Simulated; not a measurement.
Two members of one family (GaMe3 adduct), computed with an electronic-structure code in the gas phase; def2 core potentials for Sb, no spin–orbit coupling. Binding counts from free atoms in the multiplicity of their measured ground term, without zero-point energy. A dash marks a value that wasn't run or was left out as unsound. The structures are stationary points that may keep the symmetry of their start. Remarks come from the PBE and PBE0 runs and from stability tests at other levels; not every state was tested. HOMO above LUMO (over both spins in singlets and doublets, within one spin in higher multiplets; at PBE or PBE0), or a gap under 0.15 eV within one spin, warns that the state may not be the lowest or that an electron is smeared out.

First: Ga(SbMe3)Me3 (singlet, charge 0, PBE-D4/def2-SVP geometry).

```tsv
atom	x (Å)	y (Å)	z (Å)
Ga1	0.7620	-1.6197	0.3997
Sb2	-0.4311	0.9066	-0.2075
C3	-0.4988	1.5472	-2.2861
C4	-2.5187	1.2681	0.2921
C5	0.4064	2.7262	0.6444
H6	-0.9785	2.5410	-2.3727
H7	-1.0723	0.8042	-2.8737
H8	0.5339	1.5940	-2.6822
H9	-3.1459	0.5088	-0.2130
H10	-2.6502	1.1678	1.3872
H11	-2.8262	2.2816	-0.0291
H12	0.3675	2.6580	1.7487
H13	1.4634	2.8192	0.3303
H14	-0.1636	3.6136	0.3046
C15	2.5016	-1.3164	-0.5581
H16	3.1529	-2.2076	-0.4312
H17	3.0581	-0.4461	-0.1528
H18	2.3592	-1.1653	-1.6478
C19	-0.6188	-2.7780	-0.4862
H20	-0.3197	-3.8450	-0.3957
H21	-0.7183	-2.5591	-1.5696
H22	-1.6173	-2.6761	-0.0144
C23	0.7370	-1.4656	2.4010
H24	-0.2925	-1.3531	2.7998
H25	1.3485	-0.6141	2.7632
H26	1.1615	-2.3900	2.8491
```

| level | HOMO (eV) | LUMO (eV) | gap (eV) | vertical triplet (eV) | binding per atom (eV) |
| --- | --- | --- | --- | --- | --- |
| PBE-D4/def2-SVP | -5.55 | -0.59 | 4.96 | – | 3.73 |
| PBE-D4/def2-TZVP | -5.69 | -0.86 | 4.83 | 4.81 | 3.72 |
| r2SCAN-D4/def2-TZVP | -5.91 | -0.63 | 5.28 | 4.89 | 3.68 |
| PBE0-D4/def2-SVP | -6.79 | 0.17 | 6.96 | – | 3.70 |
| PBE0-D4/def2-TZVP | -6.88 | -0.11 | 6.77 | 5.01 | 3.69 |

Remarks: gap within one spin near zero at PBE or PBE0 (triplet).

Second: Ga(NH2tBu)Me3 (singlet, charge 0, PBE-D4/def2-SVP geometry).

```xyz
29

Ga    0.509   -1.573   -0.565
N     0.655    0.568   -0.022
C    -0.418    1.467    0.509
C     0.171    2.860    0.787
C    -1.527    1.559   -0.547
C    -0.957    0.848    1.805
H     1.442    0.555    0.643
H     1.047    0.982   -0.882
H     0.987    2.809    1.538
H    -0.604    3.548    1.181
H     0.583    3.313   -0.139
H    -1.139    1.971   -1.502
H    -1.962    0.564   -0.757
H    -2.334    2.230   -0.193
H    -1.394   -0.151    1.619
H    -0.152    0.731    2.560
H    -1.738    1.500    2.243
C    -0.890   -1.632   -2.000
H    -0.775   -0.819   -2.747
H    -1.928   -1.590   -1.605
H    -0.797   -2.590   -2.555
C     0.138   -2.473    1.188
H     0.421   -3.545    1.113
H    -0.931   -2.442    1.482
H     0.732   -2.046    2.024
C     2.422   -1.636   -1.194
H     3.150   -1.385   -0.393
H     2.618   -0.961   -2.055
H     2.672   -2.663   -1.536
```

Task: What does the change do? Estimate second minus first.

Result: 
| level | Δ HOMO (eV) | Δ LUMO (eV) | Δ gap (eV) | Δ vertical triplet (eV) | Δ binding per atom (eV) |
| --- | --- | --- | --- | --- | --- |
| PBE-D4/def2-SVP | 0.23 | 0.41 | 0.18 | – | 0.23 |
| PBE-D4/def2-TZVP | 0.22 | 0.22 | -0.01 | – | 0.21 |
| r2SCAN-D4/def2-TZVP | 0.21 | 0.54 | 0.33 | 0.96 | 0.20 |
| PBE0-D4/def2-SVP | 0.21 | 0.52 | 0.31 | – | 0.23 |
| PBE0-D4/def2-TZVP | 0.20 | 0.26 | 0.07 | 1.04 | 0.21 |

Remarks: gap within one spin near zero at PBE or PBE0 (triplet), HOMO above LUMO (triplet).

Wall times with 26 to 29 atoms in the input: PBE-D4/def2-SVP single point (2 runs), 4 to 4.4 s each; PBE0-D4/def2-SVP single point (2 runs), 7.5 to 9 s each; PBE-D4/def2-SVP relaxation (2 runs), 17 s each; PBE-D4/def2-TZVP single point (5 runs), 8.5 to 53 s each; r2SCAN-D4/def2-TZVP single point (4 runs), 14 to 96 s each; PBE0-D4/def2-TZVP single point (7 runs), 15 s to 1.8 min each. They ran on 4 threads of Arm Neoverse V2. Launch command: `dft run in.yaml --threads 4 --pin off --events-out ev --progress --plain --max-ram 6963MiB`. This isn't a like-for-like benchmark. The hosts were shared, and the program was a development build.
